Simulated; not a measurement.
Values are calculated unless marked as measured or tabulated.
All-electron atom: Fl in [Rn] 5f14 6d10 7s2 7p2 (a chosen configuration; the ground configuration is not known).

Level of theory: Dirac Kohn-Sham, PBE, spin-unpolarised, spherical densities, point nucleus; open shells are shared between the two j in proportion to 2j + 1 (a radial shooting solver on a logarithmic mesh with Libxc functionals).

Energy parts (hartree):
part                        energy
total                  -49961.3897
kinetic                 75266.3920
electron-nucleus      -142125.7600
Hartree                 17631.9025
exchange-correlation     -733.9241

Orbitals (lengths in bohr, moments of r in powers of bohr):
orbital      occ.  eigenvalue (hartree)      <r^2>
1s1/2           2             -7459.241  0.0001293
2s1/2           2             -1530.223   0.001835
2p1/2           2             -1481.521   0.001181
2p3/2           4             -1036.575   0.002336
3s1/2           2             -411.3127    0.01225
3p1/2           2             -390.0860    0.01074
3p3/2           4             -282.0469    0.01675
3d3/2           4             -253.1513    0.01223
3d5/2           6             -235.3131    0.01373
4s1/2           2             -118.5403    0.05522
4p1/2           2             -108.6059    0.05376
4p3/2           4             -77.64159    0.07784
4d3/2           4             -63.53246    0.07362
4d5/2           6             -58.68473    0.08034
4f5/2           6             -40.19471    0.06835
4f7/2           8             -38.76035    0.07128
5s1/2           2             -31.34461     0.2125
5p1/2           2             -26.97405     0.2210
5p3/2           4             -18.00162     0.3158
5d3/2           4             -12.02535     0.3535
5d5/2           6             -10.78468     0.3859
6s1/2           2              -5.98628     0.8641
6p1/2           2              -4.39932     0.9855
5f5/2           6              -3.69802     0.5157
5f7/2           8              -3.42764     0.5405
6p3/2           4              -2.45075      1.526
6d3/2           4              -0.71310      2.543
7s1/2           2              -0.57163      5.253
6d5/2           6              -0.55505      2.964
7p1/2    0.666667              -0.24405      8.393
7p3/2     1.33333              -0.09209      18.94

The highest occupied level is 7p3/2 at -2.506 eV. Summed over all electrons, <r^2> = 94.94 bohr^2, which gives a Langevin (diamagnetic) susceptibility term of -75.2 x 10^-6 cm^3/mol.

Timing: the calculation behind this took 0.27 s of wall time on one thread (processor not recorded).
